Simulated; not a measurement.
Geometry optimisation, RKS PBE/def2-SVP.

The input (input.yaml):

```yaml
crystal:
  periodic: [false, false, false]
  atoms:
    - { symbol: O, position_ang: [-0.8961, 0.6627, -1.5439] }
    - { symbol: C, position_ang: [-0.8322, 0.6861, -0.3427] }
    - { symbol: As, position_ang: [0.885, 0.4052, 0.4494] }
    - { symbol: O, position_ang: [0.9616, -1.3808, 0.0626] }
    - { symbol: H, position_ang: [-1.6979, 0.8252, 0.2699] }
    - { symbol: H, position_ang: [0.2954, 0.1887, 1.878] }
    - { symbol: H, position_ang: [0.60073, -1.84362, 0.8279] }
basis:
  gaussian: { orbitals: def2-SVP }
hamiltonian:
  xc: pbe
relax:
  f_tol: 0.015
  max_steps: 40
```

Launched with:

```bash
$ dft run input.yaml --threads 1 --pin off --max-ram 2048MiB --backend cpu --events-out ev --progress --plain --runs-dir out
```

Where does it end, and by what steps?

It converged. After 16 steps the energy has fallen by 0.615 eV; O1 moved furthest, 1.21 Å.

```json
{"step": "0", "energy less start (eV)": "0.0000", "largest force component (eV/Å)": "1.801", "accepted": "yes"}
{"step": "1", "energy less start (eV)": "-0.1709", "largest force component (eV/Å)": "1.248", "accepted": "yes"}
{"step": "2", "energy less start (eV)": "0.0498", "largest force component (eV/Å)": "2.884", "accepted": "no"}
{"step": "3", "energy less start (eV)": "-0.2316", "largest force component (eV/Å)": "1.037", "accepted": "yes"}
{"step": "4", "energy less start (eV)": "-0.2951", "largest force component (eV/Å)": "0.511", "accepted": "yes"}
{"step": "5", "energy less start (eV)": "-0.3340", "largest force component (eV/Å)": "0.498", "accepted": "yes"}
{"step": "6", "energy less start (eV)": "-0.3925", "largest force component (eV/Å)": "0.459", "accepted": "yes"}
{"step": "7", "energy less start (eV)": "-0.4220", "largest force component (eV/Å)": "1.073", "accepted": "yes"}
{"step": "8", "energy less start (eV)": "-0.4436", "largest force component (eV/Å)": "1.154", "accepted": "yes"}
{"step": "9", "energy less start (eV)": "-0.5552", "largest force component (eV/Å)": "0.577", "accepted": "yes"}
{"step": "10", "energy less start (eV)": "-0.5860", "largest force component (eV/Å)": "0.303", "accepted": "yes"}
{"step": "11", "energy less start (eV)": "-0.5961", "largest force component (eV/Å)": "0.770", "accepted": "yes"}
{"step": "12", "energy less start (eV)": "-0.6036", "largest force component (eV/Å)": "0.438", "accepted": "yes"}
{"step": "13", "energy less start (eV)": "-0.6129", "largest force component (eV/Å)": "0.232", "accepted": "yes"}
{"step": "14", "energy less start (eV)": "-0.6149", "largest force component (eV/Å)": "0.032", "accepted": "yes"}
{"step": "15", "energy less start (eV)": "-0.6150", "largest force component (eV/Å)": "0.016", "accepted": "yes"}
{"step": "16", "energy less start (eV)": "-0.6151", "largest force component (eV/Å)": "0.005", "accepted": "yes"}
```

```xyz
7
Properties=species:S:1:pos:R:3
O -1.109 -0.361 -0.925
C -0.783 0.568 -0.212
As 0.956 0.411 0.828
O 1.210 -1.271 0.239
H -1.410 1.502 -0.128
H 0.057 0.170 2.090
H 0.395 -1.475 -0.289
```

Run time: 31 s on 1 thread of Intel(R) Xeon(R) Platinum 8488C (Sapphire Rapids) (shared host), peak memory 0.27 GiB.
